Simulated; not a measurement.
Neutral seaborgium, 106 electrons, occupied as [Rn] 5f14 6d1.5 7s2 7p2.5 (fractional occupations, a model configuration). Calculated with a radial shooting solver on a logarithmic mesh with Libxc functionals: scalar-relativistic Kohn-Sham, r2SCAN, spin-unpolarised, spherical densities, finite nucleus; meta-GGA in the generalised Kohn-Sham scheme; Fermi nuclear charge, rms radius 5.97 fm (estimated from 0.836 A^(1/3) + 0.57 fm). Some entries of the table are withheld. Estimate them.

| orbital | occ. | eigenvalue (eV) | <r^2> (bohr^2) |
|---|---|---|---|
| 1s | 2 | (1) | 0.0001702 |
| 2s | 2 | -32929.47 | 0.002492 |
| 2p | 6 | -25664.94 | 0.002455 |
| 3s | 2 | -8705.576 | 0.01607 |
| 3p | 6 | -6744.763 | 0.01853 |
| 3d | 10 | -5406.835 | 0.01570 |
| 4s | 2 | -2417.412 | 0.07220 |
| 4p | 6 | -1779.849 | 0.08851 |
| 4d | 10 | -1267.568 | 0.09557 |
| 4f | 14 | -770.9456 | 0.08823 |
| 5s | 2 | -593.8020 | 0.2880 |
| 5p | 6 | -387.0421 | 0.3778 |
| 5d | 10 | -205.7921 | 0.4971 |
| 6s | 2 | -100.9984 | 1.302 |
| 6p | 6 | -49.5706 | 2.051 |
| 5f | 14 | -39.1163 | 0.8704 |
| 7s | 2 | -11.2230 | 8.726 |
| 6d | 1.5 | (2) | 4.998 |
| 7p | 2.5 | -3.4896 | 18.16 |

Answer. 
(1) 1s eigenvalue (eV): -165879.1
(2) 6d eigenvalue (eV): -9.5504

The run behind this took 0.25 s of wall time on one thread (processor not recorded).
